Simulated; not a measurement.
Cost and result for the atomization energy of `O=[C]1[O][GeH2]1` (6 atoms, 6 bonds).

The species carries charge 0 and has multiplicity 1. Correlated methods include outer-core shells of Ge, which these sets cover unevenly. Scalar relativity is left out up to krypton. The geometry is a stationary point of PBE0-D4/def2-TZVP. Program: an electronic-structure code. All runs use 2 threads of an Intel Xeon on a shared host. Times are those of one run each, without the atoms' runs, and a repeat can differ threefold. Electronic energies, without spin–orbit coupling; frozen cores. CCSD(T)/CBS adds CCSD(T) − MP2 in def2-TZVPP to the MP2 limit, and its time is that of the two runs behind it. T1 = 0.019. With those shells the extrapolation isn't a true limit. B3LYP takes the VWN-RPA correlation (the form of Gaussian; ORCA's B3LYP/G). HSE06 is the plane-wave form, built on full-range PBE exchange.

CCSD(T)/CBS is a level of theory with its own doubt, some kJ/mol a heavy atom from the limit and from the frozen cores, so smaller differences don't rank the functionals.

| level | functions | wall time |
| --- | --- | --- |
| revPBE-D4/def2-TZVPP | 169 | 3.2 s |
| BLYP-D4/def2-TZVPP | 169 | 3.4 s |
| PBE-D4/def2-TZVPP (with forces) | 169 | 4.3 s |
| PBE0-D4/def2-TZVPP | 169 | 6 s |
| HSE06-D4/def2-TZVPP | 169 | 6.5 s |
| B3LYP-D4/def2-TZVPP (with forces) | 169 | 7 s |
| r2SCANh-D4/def2-TZVPP | 169 | 8.6 s |
| CCSD(T)/def2-SVP | 84 | 9.5 s |
| B97M-V/def2-TZVPP | 169 | 12 s |
| ωB97M-V/def2-TZVPP (with forces) | 169 | 18 s |
| MP2/def2-QZVPP | 320 | 40 s |
| CCSD(T)/def2-TZVPP | 169 | 96 s |
| CCSD(T)/CBS(def2) | – | 2.3 min |

Q: What atomization energy does each give, and how far from CCSD(T)/CBS? (An estimate is asked.)

A: the program gave:
```json
{"level": "revPBE-D4/def2-TZVPP", "atomization (kJ/mol)": "2255.5", "difference from CCSD(T)/CBS": "38.1", "per bond": "6.3"}
{"level": "BLYP-D4/def2-TZVPP", "atomization (kJ/mol)": "2261.2", "difference from CCSD(T)/CBS": "43.8", "per bond": "7.3"}
{"level": "PBE-D4/def2-TZVPP (with forces)", "atomization (kJ/mol)": "2341.3", "difference from CCSD(T)/CBS": "123.9", "per bond": "20.7"}
{"level": "PBE0-D4/def2-TZVPP", "atomization (kJ/mol)": "2219.0", "difference from CCSD(T)/CBS": "1.6", "per bond": "0.3"}
{"level": "HSE06-D4/def2-TZVPP", "atomization (kJ/mol)": "2221.9", "difference from CCSD(T)/CBS": "4.5", "per bond": "0.7"}
{"level": "B3LYP-D4/def2-TZVPP (with forces)", "atomization (kJ/mol)": "2206.7", "difference from CCSD(T)/CBS": "-10.7", "per bond": "-1.8"}
{"level": "r2SCANh-D4/def2-TZVPP", "atomization (kJ/mol)": "2212.1", "difference from CCSD(T)/CBS": "-5.3", "per bond": "-0.9"}
{"level": "CCSD(T)/def2-SVP", "atomization (kJ/mol)": "2063.5", "difference from CCSD(T)/CBS": "-153.9", "per bond": "-25.6"}
{"level": "B97M-V/def2-TZVPP", "atomization (kJ/mol)": "2247.3", "difference from CCSD(T)/CBS": "29.9", "per bond": "5.0"}
{"level": "ωB97M-V/def2-TZVPP (with forces)", "atomization (kJ/mol)": "2209.1", "difference from CCSD(T)/CBS": "-8.3", "per bond": "-1.4"}
{"level": "MP2/def2-QZVPP", "atomization (kJ/mol)": "2282.7", "difference from CCSD(T)/CBS": "65.3", "per bond": "10.9"}
{"level": "CCSD(T)/def2-TZVPP", "atomization (kJ/mol)": "2150.5", "difference from CCSD(T)/CBS": "-66.9", "per bond": "-11.2"}
{"level": "CCSD(T)/CBS(def2)", "atomization (kJ/mol)": "2217.4", "difference from CCSD(T)/CBS": "0.0", "per bond": "0.0"}
```

The D4 term adds +16.7 kJ/mol with B3LYP and +8.5 kJ/mol with PBE0; it sums over pairs of atoms, weighted by their polarisabilities, and B3LYP, whose exchange is more repulsive, gets the larger term. In def2-TZVPP, CCSD(T) changes the Hartree–Fock value by +808.8 kJ/mol (the triples alone add +73.6 kJ/mol) and MP2 changes it by +901.5 kJ/mol; breaking electron pairs costs correlation energy, which Hartree–Fock lacks. Leaving LDA and LC-ωPBE aside and taking each functional with its dispersion term where it has one, the values, not all of them listed here, spread over 291.4 kJ/mol, from BHLYP-D4 to PBE-D4. LDA lies +374.5 kJ/mol from PBE without D4, its usual overbinding.

For some Ge, Se and Sn compounds the MP2-based and the directly extrapolated limit differ by 10 to 25 kJ/mol.
